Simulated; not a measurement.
`[SiH3][SiH2][SiH2][GeH3]` + `CN[SiH2]F` → `C[N]([GeH3])[SiH2]F` + trisilane at 700 K and 1 bar (cleavage of the Ge–Si bond).

Isolated molecules relaxed with PBE0-D4/def2-TZVP; ΔE leaves out vibrations. CCSD(T)/CBS is the MP2 limit (def2-TZVPP, def2-QZVPP) plus CCSD(T) − MP2 in def2-TZVPP, frozen cores. For Ge outer-core shells are correlated without core-valence functions, which leaves a few kJ/mol of doubt a bond. Scalar relativity is left out up to krypton. One conformer a species, not always the lowest.

| species | CCSD(T)/CBS energy (Eh) | H − E (kJ/mol) | S (J/(mol·K)) |
| --- | --- | --- | --- |
| `[SiH3][SiH2][SiH2][GeH3]` | -2949.34842 | 328.4 | 601.1 |
| `CN[SiH2]F` | -485.32263 | 264.5 | 419.0 |
| `C[N]([GeH3])[SiH2]F` | -2562.63827 | 326.1 | 525.5 |
| `[SiH3][SiH2][SiH3]` | -872.02658 | 258.7 | 476.9 |

H − E and S are ideal-gas, rigid-rotor, harmonic terms from PBE0-D4/def2-TZVP, for one conformer and one mirror image of each species. 1 Eh = 2625.50 kJ/mol, R = 8.31446 J/(mol·K).

Q: By hand: ΔE, ΔH, ΔS and ΔG.

A: ΔE = (-2562.63827) + (-872.02658) − (-2949.34842) − (-485.32263) = 0.00620 Eh = 16.3 kJ/mol. Δ(H − E) = 326.1 + 258.7 − 328.4 − 264.5 = -8.1, so ΔH = 8.2 kJ/mol. ΔS = 525.5 + 476.9 − 601.1 − 419.0 = -17.7 J/(mol·K). ΔG = 8.2 − 700 × (-17.7)/1000 = 20.6 kJ/mol.

Q: By hand: the equilibrium constant, and the temperature at which ΔG would vanish if ΔH and ΔS stayed fixed.

A: log₁₀ K = −ΔG/(RT ln 10) = -1.5. ΔH and −TΔS have one sign here, so there is no such temperature.

TΔS isn't small against ΔH here. A doubt of 5 kJ/mol in ΔE shifts log₁₀ K by 0.4 here. Other conformers and mirror images would add mixing entropy, several J/(mol·K) or more a flexible species. Modes under 60 cm⁻¹, often nearly free rotors, make the harmonic entropy too high. These are equilibria of isolated gas molecules and say nothing of rates. Largest T1 diagnostic: 0.013 (customary marks: 0.02 for closed shells, 0.045 for open ones).

Wall-clock times of runs on species here (10 to 14 atoms): PBE0-D4/def2-TZVPP single point (4 runs), 1.4 to 11 s each on 2 to 8 threads, plus one NVIDIA H100 GPU for one of the runs; PBE0-D4/def2-TZVP vibrational analysis (4 runs), 52 s to 3.2 min each on 2 to 8 threads, plus one NVIDIA H100 GPU for one of the runs. They ran on various AMD EPYC, Arm Neoverse and Intel Xeon processors (where recorded). Some hosts and some GPUs were shared, and the program was a development build.
